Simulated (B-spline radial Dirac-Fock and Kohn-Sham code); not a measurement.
Elastic scattering of 1 keV electrons by the free seaborgium atom

Model: relativistic (Dirac) partial waves in the static field of the Dirac-Fock atom with Furness-McCarthy exchange, without polarisation or absorption potentials. Program: a radial B-spline solver.

```
θ (°)  dσ/dΩ (Å²/sr)  Sherman function
    0           55.6             0.000
    1           53.6             0.000
    2           48.2             0.000
    3           40.7             0.000
    5           25.1             0.001
    7           14.0             0.002
   10           5.76             0.005
   15           1.82             0.011
   20          0.827             0.004
   25          0.445            -0.025
   30          0.245            -0.070
   40          0.111            -0.030
   50          0.123             0.150
   60         0.0781             0.233
   70        0.00983             0.066
   80         0.0337            -0.301
   90         0.0956            -0.049
  100         0.0745             0.048
  110         0.0105             0.090
  120         0.0251            -0.371
  130         0.0898            -0.161
  140         0.0760            -0.129
  150        0.00616            -0.280
  160         0.0467             0.053
  170          0.220             0.010
  180          0.324             0.000
```

Problem. What integrated cross sections go with this distribution?

Solution. The total elastic cross section is 3.33 Å², the first transport cross section 0.785 Å² and the second, weighted with (3/2) sin²θ, 0.866 Å². The mean deflection is ⟨1 − cos θ⟩ = 0.236, and 11 % of the collisions scatter beyond 90°.

On this grid of angles the cross section has minima near 40°, 70°, 110°, 150°, from interference among the few low partial waves with large phase shifts.

Values without a named source are computed, but for edge energies of neutral atoms, which are taken from tables.
